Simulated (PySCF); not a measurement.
A species of formula C3H12Si4 has this rotational fingerprint, computed with PBE0/pcSseg-1 in PySCF (dipole) on a GFN2-xTB geometry, gas phase:

* Rotational constants: A = 1628, B = 751.9, C = 562.8 MHz
* Dipole components: |μa| = 1.14 D, |μb| = 0.47 D, |μc| = 0.51 D
* Inertial defect: -84.61 u·Å²
* κ: -0.64

Question: Which candidate fits, each taken in the one conformer that was computed?
A. `[CH:1]#[C:2][SiH2:3][Si:4]([CH3:5])([SiH3:6])[SiH3:7]` with C2–Si3–Si4–C5 60°
B. `[SiH3:1][SiH:2]([SiH3:3])[SiH2:4][CH:5]1[CH:6]=[CH:7]1` with Si1–Si2–Si4–C5 -48°, Si2–Si4–C5–C6 30°
C. `CC1=C[SiH2][Si@H]([SiH3])[SiH2]1`

Answer: B. It is [SiH3][SiH]([SiH3])[SiH2]C1C=C1, an asymmetric top, point group C1. The candidates at the same level (rigid rotor, commonest isotopes):

```
                          SMILES  A (MHz)  B (MHz)  C (MHz)  μa (D)  μb (D)  μc (D)  Δ (u·Å²)  point group           rotor
CC1=C[SiH2][Si@H]([SiH3])[SiH2]1     1835    763.4    602.5    0.78    0.18    0.08    -98.69           C1  asymmetric top
  C#C[SiH2][Si](C)([SiH3])[SiH3]     1393    727.2    595.9    0.11    0.26    0.97   -209.65           C1  asymmetric top
 [SiH3][SiH]([SiH3])[SiH2]C1C=C1     1628    751.9    562.8    1.14    0.47    0.51    -84.61           C1  asymmetric top
```

`CC1=C[SiH2][Si@H]([SiH3])[SiH2]1` has A 13 % too high; `C#C[SiH2][Si](C)([SiH3])[SiH3]` has A 14 % too low. No structure here is proved a minimum.

Timing: 3 timed runs behind this (PBE0/pcSseg-1 NMR shielding; inputs of 19 atoms) took 44 to 77 s of wall time each, on one thread of Arm Neoverse V1. The hosts were shared, so the times are rough.
